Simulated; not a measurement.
**Molecular dynamics of C$_{2}$H$_{4}$NSi, charge +1**

Input file:

```yaml
crystal:
  periodic: [false, false, false]
  atoms:
    - { symbol: C, position_ang: [2.127256, -1.120241, -1.595149] }
    - { symbol: C, position_ang: [1.429512, -0.514265, -0.629674] }
    - { symbol: "N", position_ang: [0.729373, 0.045823, 0.249976] }
    - { symbol: Si, position_ang: [-1.173128, 0.260149, 0.21817] }
    - { symbol: H, position_ang: [1.24601, 0.424552, 1.06572] }
    - { symbol: H, position_ang: [-1.532126, -0.400928, -1.052675] }
    - { symbol: H, position_ang: [-1.546246, -0.432663, 1.474096] }
    - { symbol: H, position_ang: [-1.280659, 1.737573, 0.269526] }
total_charge: 1
basis:
  gaussian: { orbitals: def2-SVP }
hamiltonian:
  xc: pbe0
md:
  timestep: 0.5
  n_steps: 300
  ensemble: nvt_langevin
  temperature: 400.0
  initial_velocities: maxwell_boltzmann
  seed: 198334
  friction: 0.02
scf:
  lower_state_search: "off"
```

Command:

```bash
$ dft run input.yaml --threads 1 --pin off --max-ram 2048MiB --backend cpu --events-out ev --progress --plain --runs-dir out
```

It starts from a relaxed structure.

Output, in part (one step line in 4, the closing report, with atoms numbered from 0):

```
md step     0: t =     0.00 fs  T =   350.0 K  F+E_penalty+E_count = -11480.16716879 eV  E_kin = 0.361928 eV  (16 SCF iters)
md step     4: t =     2.00 fs  T =   357.1 K  F+E_penalty+E_count = -11480.11149292 eV  E_kin = 0.369313 eV  (27 SCF iters)
md step     8: t =     4.00 fs  T =   341.0 K  F+E_penalty+E_count = -11480.03670860 eV  E_kin = 0.352582 eV  (27 SCF iters)
md step    12: t =     6.00 fs  T =   298.3 K  F+E_penalty+E_count = -11480.03324873 eV  E_kin = 0.308479 eV  (26 SCF iters)
md step    16: t =     8.00 fs  T =   314.3 K  F+E_penalty+E_count = -11480.02350940 eV  E_kin = 0.324961 eV  (26 SCF iters)
md step    20: t =    10.00 fs  T =   316.7 K  F+E_penalty+E_count = -11479.99884538 eV  E_kin = 0.327537 eV  (26 SCF iters)
md step    24: t =    12.00 fs  T =   326.2 K  F+E_penalty+E_count = -11480.01333071 eV  E_kin = 0.337315 eV  (25 SCF iters)
md step    28: t =    14.00 fs  T =   285.8 K  F+E_penalty+E_count = -11480.00414741 eV  E_kin = 0.295560 eV  (26 SCF iters)
md step    32: t =    16.00 fs  T =   226.9 K  F+E_penalty+E_count = -11479.98906081 eV  E_kin = 0.234658 eV  (27 SCF iters)
md step    36: t =    18.00 fs  T =   284.8 K  F+E_penalty+E_count = -11480.00053228 eV  E_kin = 0.294546 eV  (19 SCF iters)
md step    40: t =    20.00 fs  T =   357.1 K  F+E_penalty+E_count = -11480.04347560 eV  E_kin = 0.369280 eV  (27 SCF iters)
md step    44: t =    22.00 fs  T =   334.7 K  F+E_penalty+E_count = -11480.02543786 eV  E_kin = 0.346071 eV  (26 SCF iters)
md step    48: t =    24.00 fs  T =   243.4 K  F+E_penalty+E_count = -11479.96256360 eV  E_kin = 0.251712 eV  (17 SCF iters)
md step    52: t =    26.00 fs  T =   253.1 K  F+E_penalty+E_count = -11479.95412800 eV  E_kin = 0.261739 eV  (26 SCF iters)
md step    56: t =    28.00 fs  T =   215.0 K  F+E_penalty+E_count = -11479.91134073 eV  E_kin = 0.222333 eV  (18 SCF iters)
md step    60: t =    30.00 fs  T =   231.6 K  F+E_penalty+E_count = -11479.89569608 eV  E_kin = 0.239541 eV  (24 SCF iters)
md step    64: t =    32.00 fs  T =   325.7 K  F+E_penalty+E_count = -11479.92167935 eV  E_kin = 0.336803 eV  (27 SCF iters)
md step    68: t =    34.00 fs  T =   508.2 K  F+E_penalty+E_count = -11479.99105898 eV  E_kin = 0.525488 eV  (27 SCF iters)
md step    72: t =    36.00 fs  T =   440.7 K  F+E_penalty+E_count = -11479.98802325 eV  E_kin = 0.455747 eV  (27 SCF iters)
md step    76: t =    38.00 fs  T =   368.9 K  F+E_penalty+E_count = -11479.92924312 eV  E_kin = 0.381522 eV  (27 SCF iters)
md step    80: t =    40.00 fs  T =   436.6 K  F+E_penalty+E_count = -11479.97771030 eV  E_kin = 0.451467 eV  (27 SCF iters)
md step    84: t =    42.00 fs  T =   390.2 K  F+E_penalty+E_count = -11479.96429931 eV  E_kin = 0.403512 eV  (26 SCF iters)
md step    88: t =    44.00 fs  T =   411.6 K  F+E_penalty+E_count = -11479.93709639 eV  E_kin = 0.425580 eV  (26 SCF iters)
md step    92: t =    46.00 fs  T =   474.4 K  F+E_penalty+E_count = -11479.97218367 eV  E_kin = 0.490525 eV  (26 SCF iters)
md step    96: t =    48.00 fs  T =   398.6 K  F+E_penalty+E_count = -11479.90286729 eV  E_kin = 0.412218 eV  (25 SCF iters)
md step   100: t =    50.00 fs  T =   479.9 K  F+E_penalty+E_count = -11479.93462626 eV  E_kin = 0.496245 eV  (24 SCF iters)
md step   104: t =    52.00 fs  T =   517.4 K  F+E_penalty+E_count = -11479.95730125 eV  E_kin = 0.535075 eV  (26 SCF iters)
md step   108: t =    54.00 fs  T =   507.1 K  F+E_penalty+E_count = -11479.96028948 eV  E_kin = 0.524370 eV  (25 SCF iters)
md step   112: t =    56.00 fs  T =   525.6 K  F+E_penalty+E_count = -11480.00272934 eV  E_kin = 0.543461 eV  (25 SCF iters)
md step   116: t =    58.00 fs  T =   413.4 K  F+E_penalty+E_count = -11479.92547551 eV  E_kin = 0.427528 eV  (27 SCF iters)
md step   120: t =    60.00 fs  T =   501.3 K  F+E_penalty+E_count = -11480.00226745 eV  E_kin = 0.518404 eV  (26 SCF iters)
md step   124: t =    62.00 fs  T =   456.9 K  F+E_penalty+E_count = -11479.97506298 eV  E_kin = 0.472481 eV  (26 SCF iters)
md step   128: t =    64.00 fs  T =   421.8 K  F+E_penalty+E_count = -11479.96226722 eV  E_kin = 0.436162 eV  (25 SCF iters)
md step   132: t =    66.00 fs  T =   428.7 K  F+E_penalty+E_count = -11480.00841729 eV  E_kin = 0.443283 eV  (24 SCF iters)
md step   136: t =    68.00 fs  T =   341.1 K  F+E_penalty+E_count = -11479.94317605 eV  E_kin = 0.352737 eV  (24 SCF iters)
md step   140: t =    70.00 fs  T =   390.9 K  F+E_penalty+E_count = -11480.03021765 eV  E_kin = 0.404235 eV  (25 SCF iters)
md step   144: t =    72.00 fs  T =   289.7 K  F+E_penalty+E_count = -11479.94292822 eV  E_kin = 0.299591 eV  (26 SCF iters)
md step   148: t =    74.00 fs  T =   246.5 K  F+E_penalty+E_count = -11479.90433858 eV  E_kin = 0.254897 eV  (27 SCF iters)
md step   152: t =    76.00 fs  T =   250.7 K  F+E_penalty+E_count = -11479.93340007 eV  E_kin = 0.259295 eV  (26 SCF iters)
md step   156: t =    78.00 fs  T =   178.0 K  F+E_penalty+E_count = -11479.90621674 eV  E_kin = 0.184024 eV  (19 SCF iters)
md step   160: t =    80.00 fs  T =   298.0 K  F+E_penalty+E_count = -11480.01186004 eV  E_kin = 0.308122 eV  (25 SCF iters)
md step   164: t =    82.00 fs  T =   156.3 K  F+E_penalty+E_count = -11479.94596380 eV  E_kin = 0.161665 eV  (24 SCF iters)
md step   168: t =    84.00 fs  T =   213.6 K  F+E_penalty+E_count = -11480.07023534 eV  E_kin = 0.220855 eV  (25 SCF iters)
md step   172: t =    86.00 fs  T =   241.8 K  F+E_penalty+E_count = -11480.10106135 eV  E_kin = 0.249994 eV  (26 SCF iters)
md step   176: t =    88.00 fs  T =   165.9 K  F+E_penalty+E_count = -11479.99550002 eV  E_kin = 0.171547 eV  (17 SCF iters)
md step   180: t =    90.00 fs  T =   188.1 K  F+E_penalty+E_count = -11480.03207019 eV  E_kin = 0.194545 eV  (26 SCF iters)
md step   184: t =    92.00 fs  T =   164.5 K  F+E_penalty+E_count = -11480.03908024 eV  E_kin = 0.170120 eV  (26 SCF iters)
md step   188: t =    94.00 fs  T =   225.8 K  F+E_penalty+E_count = -11480.08635445 eV  E_kin = 0.233483 eV  (26 SCF iters)
md step   192: t =    96.00 fs  T =   179.3 K  F+E_penalty+E_count = -11480.02924006 eV  E_kin = 0.185448 eV  (27 SCF iters)
md step   196: t =    98.00 fs  T =   167.6 K  F+E_penalty+E_count = -11479.98193846 eV  E_kin = 0.173265 eV  (19 SCF iters)
md step   200: t =   100.00 fs  T =   291.3 K  F+E_penalty+E_count = -11480.05978256 eV  E_kin = 0.301232 eV  (26 SCF iters)
md step   204: t =   102.00 fs  T =   204.6 K  F+E_penalty+E_count = -11480.01223276 eV  E_kin = 0.211541 eV  (27 SCF iters)
md step   208: t =   104.00 fs  T =   189.7 K  F+E_penalty+E_count = -11479.99836494 eV  E_kin = 0.196214 eV  (27 SCF iters)
md step   212: t =   106.00 fs  T =   194.8 K  F+E_penalty+E_count = -11479.99402813 eV  E_kin = 0.201433 eV  (27 SCF iters)
md step   216: t =   108.00 fs  T =   164.7 K  F+E_penalty+E_count = -11479.98096345 eV  E_kin = 0.170316 eV  (19 SCF iters)
md step   220: t =   110.00 fs  T =   180.9 K  F+E_penalty+E_count = -11480.02069680 eV  E_kin = 0.187048 eV  (25 SCF iters)
md step   224: t =   112.00 fs  T =   163.8 K  F+E_penalty+E_count = -11479.98845764 eV  E_kin = 0.169385 eV  (25 SCF iters)
md step   228: t =   114.00 fs  T =   103.4 K  F+E_penalty+E_count = -11479.96519355 eV  E_kin = 0.106968 eV  (19 SCF iters)
md step   232: t =   116.00 fs  T =   118.0 K  F+E_penalty+E_count = -11479.96534355 eV  E_kin = 0.122046 eV  (19 SCF iters)
md step   236: t =   118.00 fs  T =   208.7 K  F+E_penalty+E_count = -11480.01043676 eV  E_kin = 0.215785 eV  (19 SCF iters)
md step   240: t =   120.00 fs  T =   280.0 K  F+E_penalty+E_count = -11480.04728727 eV  E_kin = 0.289553 eV  (26 SCF iters)
md step   244: t =   122.00 fs  T =   278.5 K  F+E_penalty+E_count = -11480.02079851 eV  E_kin = 0.288043 eV  (26 SCF iters)
md step   248: t =   124.00 fs  T =   316.2 K  F+E_penalty+E_count = -11480.00430363 eV  E_kin = 0.326950 eV  (26 SCF iters)
md step   252: t =   126.00 fs  T =   287.1 K  F+E_penalty+E_count = -11479.98644836 eV  E_kin = 0.296936 eV  (26 SCF iters)
md step   256: t =   128.00 fs  T =   375.6 K  F+E_penalty+E_count = -11480.03449456 eV  E_kin = 0.388390 eV  (26 SCF iters)
md step   260: t =   130.00 fs  T =   281.2 K  F+E_penalty+E_count = -11479.96652939 eV  E_kin = 0.290804 eV  (26 SCF iters)
md step   264: t =   132.00 fs  T =   150.8 K  F+E_penalty+E_count = -11479.87006469 eV  E_kin = 0.155926 eV  (18 SCF iters)
md step   268: t =   134.00 fs  T =   231.9 K  F+E_penalty+E_count = -11479.92804063 eV  E_kin = 0.239849 eV  (26 SCF iters)
md step   272: t =   136.00 fs  T =   197.6 K  F+E_penalty+E_count = -11479.90107537 eV  E_kin = 0.204366 eV  (25 SCF iters)
md step   276: t =   138.00 fs  T =   215.2 K  F+E_penalty+E_count = -11479.90017004 eV  E_kin = 0.222544 eV  (27 SCF iters)
md step   280: t =   140.00 fs  T =   238.3 K  F+E_penalty+E_count = -11479.92168669 eV  E_kin = 0.246459 eV  (26 SCF iters)
md step   284: t =   142.00 fs  T =   255.1 K  F+E_penalty+E_count = -11479.93497049 eV  E_kin = 0.263767 eV  (26 SCF iters)
md step   288: t =   144.00 fs  T =   350.0 K  F+E_penalty+E_count = -11479.99030452 eV  E_kin = 0.361898 eV  (26 SCF iters)
md step   292: t =   146.00 fs  T =   300.4 K  F+E_penalty+E_count = -11479.91351858 eV  E_kin = 0.310669 eV  (27 SCF iters)
md step   296: t =   148.00 fs  T =   276.9 K  F+E_penalty+E_count = -11479.90394357 eV  E_kin = 0.286318 eV  (26 SCF iters)
md step   300: t =   150.00 fs  T =   272.1 K  F+E_penalty+E_count = -11479.83705309 eV  E_kin = 0.281344 eV  (26 SCF iters)
Total energy: -11479.83707587 eV, -421.8762312251 hartree
Atom 0 at     2.340347    -1.210550    -1.278570 Å, force     1.345822    -0.552946    -1.202336 eV/Å
Atom 1 at     1.500893    -0.826902    -0.355008 Å, force    -0.250233     0.680961    -0.467001 eV/Å
Atom 2 at     0.528207    -0.540143     0.366392 Å, force     0.152779    -1.111388    -0.207578 eV/Å
Atom 3 at    -1.129853     0.101983    -0.100108 Å, force    -1.109777     0.640151     0.556947 eV/Å
Atom 4 at     0.738953    -0.880468     1.288479 Å, force    -0.446979     0.011129     1.759903 eV/Å
Atom 5 at    -0.929156     0.710229    -1.409758 Å, force     0.074581    -0.026931    -0.408629 eV/Å
Atom 6 at    -2.173314    -0.962567     0.091206 Å, force     0.506991    -0.018667    -0.149829 eV/Å
Atom 7 at    -1.145329     1.031029     1.039699 Å, force    -0.273184     0.377692     0.118524 eV/Å
Dipole moment:    -0.278226     0.026890     0.434318 e Å
```

The run went to its last step. The mean temperature of the second half is 44 % below the set value. A run of 0.15 ps of so small a system gives no equilibrium averages. Limits of this set-up: the dipole of an ion depends on the origin.

The same pairs are bonded in the first frame and the last. Pairs count as bonded within 1.25 times the sum of covalent radii (0.12 Å more for H–H).

Last frame:

```xyz
8
Properties=species:S:1:pos:R:3
C 2.340 -1.211 -1.279
C 1.501 -0.827 -0.355
N 0.528 -0.540 0.366
Si -1.130 0.102 -0.100
H 0.739 -0.880 1.288
H -0.929 0.710 -1.410
H -2.173 -0.963 0.091
H -1.145 1.031 1.040
```

The run took 8.5 min on 1 CPU thread of a shared host.
